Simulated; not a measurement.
Reactions of `FC1N[SiH]1[AlH2]`.

Computed with an electronic-structure code on PBE0-D4/def2-TZVP structures; ΔE is electronic, products minus reactants. CBS: MP2 limit from def2 TZ/QZ plus the TZ coupled-cluster correction, frozen cores. This one scheme is used for every species. DFT in def2-TZVPP. For Br outer-core shells are correlated without core-valence functions, which leaves a few kJ/mol of doubt a bond. Scalar relativity is left out up to krypton. Each species was taken in one conformer, which may not be the lowest. Close contacts that the SMILES don't draw, and that count in the energies: H···Al 2.01 Å in `[AlH2][S][AlH][SiH3]`.

```tsv
reaction	MP2/CBS(def2) (kJ/mol)	LDA (SPW92) (kJ/mol)
`F[C@H]1N[Si@@H]1[AlH2]` + HBr → `[AlH2][Br]` + `FC1N[SiH2]1`	-171	-137
`F[C@H]1N[Si@@H]1[AlH2]` + `[SiH3][AlH][SH]` → `[AlH2][S][AlH][SiH3]` + `FC1N[SiH2]1`	-133	-121
`F[C@H]1N[Si@@H]1[AlH2]` + `CC(O)O` → `CC(O)[O][AlH2]` + `FC1N[SiH2]1`	-135	-108
`F[C@H]1N[Si@@H]1[AlH2]` + `NBO` → `OB[NH][AlH2]` + `FC1N[SiH2]1`	-85	-61
`F[C@H]1N[Si@@H]1[AlH2]` + `[NH2][AlH2]` → `[AlH2][NH][AlH2]` + `FC1N[SiH2]1`	-98	-72
```

(1) Give the CCSD(T)/CBS values in the same order. (An estimate is asked.)

Largest T1 diagnostic: 0.015, for `F[C@H]1N[Si@@H]1[AlH2]`.

Answers

(1) The calculation gave: -159, -121, -125, -77, -89 kJ/mol.

Wall-clock times of runs on species here (2 to 12 atoms): PBE0-D4/def2-TZVPP single point (12 runs), 0.5 to 8.5 s each; PBE0-D4/def2-TZVP vibrational analysis (12 runs), 3.5 s to 4.4 min each. They ran on 2 to 4 threads of various AMD EPYC, Arm Neoverse and Intel Xeon processors (where recorded). Some hosts were shared, and the program was a development build.
